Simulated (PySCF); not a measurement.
**Continuum solvent and chemical shifts**

Atom-mapped SMILES (the numbers label the heavy atoms): `[cH:1]1[cH:2][cH:3][cH:4][cH+:5][cH:6][cH:7]1`. Hydrogens are named by the atom that carries them.

GIAO PBE0/pcSseg-1 in PySCF 2.14 on one PBE0-D3(BJ)/def2-SVP conformer, non-relativistic, equivalent nuclei averaged. Solvents enter as an IEF-PCM continuum (chloroform with ε = 4.7, water with ε = 78.4) around the gas-phase geometry. Shifts are referred to TMS computed in the same medium.

Gas phase, δ in ppm: C1/C2/C3/C4/C5/C6/C7 161.9, H(C1)/H(C2)/H(C3)/H(C4)/H(C5)/H(C6)/H(C7) 9.38. Dipole moment 0.00 D.

Task: How does each δ change in the continuum?

Result: 
| atoms | environment | Δδ, chloroform | Δδ, water |
| --- | --- | --- | --- |
| C1/C2/C3/C4/C5/C6/C7 | aromatic CH | +1.1 | +1.6 |
| H(C1)/H(C2)/H(C3)/H(C4)/H(C5)/H(C6)/H(C7) | hydrogen on an aromatic CH | +0.03 | +0.05 |

Changes are relative to the gas phase.

Task: Which nuclei move most (in ppm), and what does the model miss?

Result: C1/C2/C3/C4/C5/C6/C7 (aromatic CH, +1.6 ppm) in water. A continuum only polarises the solute; specific hydrogen bonds, the anisotropy of aromatic solvents and changes of geometry or conformer are outside it, as are counter-ions.

Run times: 3 timed runs behind this (PBE0/pcSseg-1 NMR shielding; inputs of 14 atoms) took 12 to 14 s of wall time each, on one thread of AMD EPYC 7B13 (where recorded). Some hosts were shared with other jobs.
